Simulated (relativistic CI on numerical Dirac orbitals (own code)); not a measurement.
**One change at a time: U⁶⁸⁺**

Base calculation: Dirac-Coulomb-Breit CI, separate exchange-only KLI orbitals for each configuration, model QED (radiative potential, 1s self-energy scaled to tabulated hydrogen-like ionisation energies), unscaled Slater integrals.

Configuration list (outside the closed core [Ne]): 3s2 3p6 3d6, 3s2 3p5 3d7, 3s2 3p4 3d8, 3s 3p6 3d7, 3p6 3d8, 3s 3p5 3d8, 3s2 3p6 3d5 4s, 3s2 3p6 3d5 4p, 3s2 3p4 3d7 4s, 3s2 3p6 3d5 4d, 3s2 3p5 3d6 4s, 3s2 3p6 3d5 4f, 3s2 3p6 3d4 4s2, 3s 3p6 3d6 4s, 3p6 3d7 4s, 3s2 3p6 3d5 5s. Levels of other configurations are missing.

Variants: (1) P86 correlation estimate; (2) Breit term removed; (3) one mean potential for all configurations. Shifts of the energy above 3s2 3p6 3d6 3F_4, in eV, for the lowest level and the first level of each name with at least 55 % of one term (blank where a level changes its place among those of its configuration and J or its character, or is not in the variant):

```csv
Level,Base,Δ(1),Δ(2),Δ(3)
3s2 3p6 3d6 3F_4,0.000,0.000,0.000,0.000
3s2 3p6 3d6 3P_0,38.501,+0.001,-3.378,-0.005
3s2 3p6 3d6 3H_6,197.851,-0.001,+7.725,+0.028
3s2 3p6 3d6 3G_5,198.502,-0.001,+5.928,+0.027
3s2 3p6 3d6 3P_1,232.495,0.000,+0.888,+0.019
3s2 3p6 3d6 3F_3,233.018,0.000,+2.727,+0.020
3s2 3p6 3d6 5D_2,383.196,0.000,+5.345,+0.053
3s2 3p6 3d6 5D_0,386.595,0.000,+4.463,+0.052
3s2 3p6 3d6 3H_5,395.052,-0.001,+9.614,+0.054
3s2 3p6 3d6 1I_6,398.364,-0.001,+11.818,+0.055
3s2 3p6 3d6 1S_0,482.878,+0.001,+3.552,+0.038
3s2 3p5 3d7 5G°_6,622.370,+0.402,+8.173,-0.261
3s2 3p5 3d7 3P°_0,637.740,+0.402,+4.381,-0.262
3s2 3p5 3d7 3F°_4,658.805,+0.402,+4.968,-0.262
```

At this charge energies of transitions that change n are usually good to better than 1 %, and those within a shell (Δn = 0) to a few per cent.

Ionisation energy from one configuration of each of the two ions, the ground ones as tabulated or assumed: base 8088.16 eV; P86 correlation estimate 8090.36 eV; Breit term removed 8092.85 eV. The NIST ASD value (theoretical) is 8090 ± 50 eV.

LS names give the leading component of a level, which can be under half, so a name can repeat, a term be missing and a line seem to break the LS rules.

Cost: 4 timed runs behind this took 1.3 to 1.8 s of wall time each, on one thread (processor not recorded).
